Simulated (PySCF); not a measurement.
Spectra and structures to be paired. Computed with TDDFT PBE0/def2-SVPD, vertical, gas phase, core orbitals frozen in the response (PySCF 2.14.0, density-fitted response routines). Geometries: GFN2-xTB; one conformer of each isolated species. Triplets are in the Tamm–Dancoff approximation.

A. `C1(=C\C=C)/CC[C@@H]1Cl`
B. `[H]/N=C/Cn1ccnc1`
C. `C=Cn1nncc1C`
D. `C=CN1N=CN=C1C`
E. `CCCCS`

Lowest singlet levels (six at most, fewer where fewer were computed) with oscillator strengths:

1. 249 nm (f 0.020); 236 nm (f 0.003); 204 nm (f 0.002); 198 nm (f 0.031); 195 nm (f 0.076); 193 nm (f 0.015); T1 4.27 eV
2. 243 nm (f 0.585); 217 nm (f 0.007); 211 nm (f 0.008); 198 nm (f 0.046); 189 nm (f 0.034); 183 nm (f 0.000); T1 2.92 eV
3. 227 nm (f 0.003); 222 nm (f 0.412); 207 nm (f 0.036); 187 nm (f 0.023); 182 nm (f 0.001); 167 nm (f 0.005); T1 3.66 eV
4. 226 nm (f 0.007); 201 nm (f 0.034); 182 nm (f 0.008); 179 nm (f 0.009); 175 nm (f 0.021); 159 nm (f 0.016); T1 5.05 eV
5. 257 nm (f 0.004); 235 nm (f 0.110); 215 nm (f 0.304); 187 nm (f 0.014); 184 nm (f 0.000); 178 nm (f 0.006); T1 3.63 eV

Problem. Which spectrum belongs to which structure?

Solution. 1 = B, 2 = A, 3 = D, 4 = E, 5 = C.
- A: S1 at 5.11 eV, HOMO→LUMO (95%); Löwdin shares by element: HOMO carbon 79% or more (atoms not listed hold the other 21%); LUMO carbon 64% or more (atoms not listed hold the other 36%); HOMO -6.65 and LUMO -1.25 eV.
- B: S1 at 4.99 eV, HOMO→LUMO (74%), HOMO-2→LUMO (17%); Löwdin shares by element: HOMO carbon 73% or more, nitrogen 10% or more (atoms not listed hold the other 17%); LUMO carbon 44% or more, nitrogen 36% or more, hydrogen 5% or more; HOMO -6.78 and LUMO -0.78 eV.
- C: S1 at 4.82 eV, HOMO-1→LUMO (98%); Löwdin shares by element: HOMO carbon 52% or more, nitrogen 13% or more (atoms not listed hold the other 35%); LUMO carbon 38% or more, nitrogen 25% or more (atoms not listed hold the other 37%); HOMO -7.22 and LUMO -1.18 eV; point group Cs, 1 of its 6 listed states under f = 0.0005.
- D: S1 at 5.46 eV, HOMO-2→LUMO (97%); Löwdin shares by element: HOMO carbon 54% or more, nitrogen 19% or more (atoms not listed hold the other 27%); LUMO carbon 52% or more, nitrogen 10% or more (atoms not listed hold the other 38%); HOMO -7.14 and LUMO -1.02 eV; point group Cs.
- E: S1 at 5.48 eV, HOMO→LUMO (90%); Löwdin shares by element: HOMO sulfur 75%, carbon 10% or more, hydrogen 6% or more; LUMO sulfur 44%, carbon 16% or more, hydrogen 13% or more (atoms not listed hold the other 27%); HOMO -6.75 and LUMO 0.28 eV.
A and B have S1 within 0.12 eV of each other; their strongest listed levels stand at 5.11 eV (f 0.585) and 6.36 eV (f 0.076).
D and E have S1 within 0.03 eV of each other; their strongest listed levels stand at 5.58 eV (f 0.412) and 6.16 eV (f 0.034).

Timing: 5 timed runs behind this (TDDFT PBE0/def2-SVPD; inputs of 15 to 17 atoms) took 24 to 88 s of wall time each (median 70 s), on one thread of Intel Xeon 6975P-C (where recorded). Some hosts were shared with other jobs, which can slow a run.
